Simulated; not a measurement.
Reactions of CH9BSiSn (`[SiH3]B[CH2][SnH3]`).

Program: an electronic-structure code. Geometries: PBE0-D4/def2-TZVP. ΔE: electronic, gas phase. CBS: MP2 limit from def2 TZ/QZ plus the TZ coupled-cluster correction, frozen cores. This one scheme is used for every species. Functionals use def2-TZVPP. def2 core potentials past Kr. For Ge, I, Sn outer-core shells are correlated without core-valence functions, which leaves a few kJ/mol of doubt a bond. Scalar relativity is left out up to krypton. One conformer a species, not always the lowest.

```tsv
reaction	CCSD(T)/CBS(def2) (kJ/mol)
`[SiH3]B[CH2][SnH3]` + `OCO` → `OCOB[SiH3]` + `[CH3][SnH3]`	-89
`[SiH3]B[CH2][SnH3]` + `OBCF` → `FC[BH][SnH3]` + `OCB[SiH3]`	269
`[SiH3]B[CH2][SnH3]` + HI → `[SnH3][I]` + `CB[SiH3]`	-91
`[SiH3]B[CH2][SnH3]` + `[CH3][Ge]([OH])([OH])[Cl]` → `ClB[CH2][SnH3]` + `[CH3][Ge]([OH])([OH])[SiH3]`	?
```

(1) Fill in the missing values. (An estimate is asked.)

Largest T1 diagnostic: 0.014, for `OCOB[SiH3]`.

Results:

(1) The program gave: `[SiH3]B[CH2][SnH3]` + `[CH3][Ge]([OH])([OH])[Cl]` → `ClB[CH2][SnH3]` + `[CH3][Ge]([OH])([OH])[SiH3]`: -26.5 kJ/mol.

Wall times of runs on species here: PBE0-D4/def2-TZVP vibrational analysis (9 runs), 3.6 s to 3.9 min each. They ran on 2 to 4 threads of Arm Neoverse V1 or Arm Neoverse V2 (where recorded). Some shared hosts; development build.
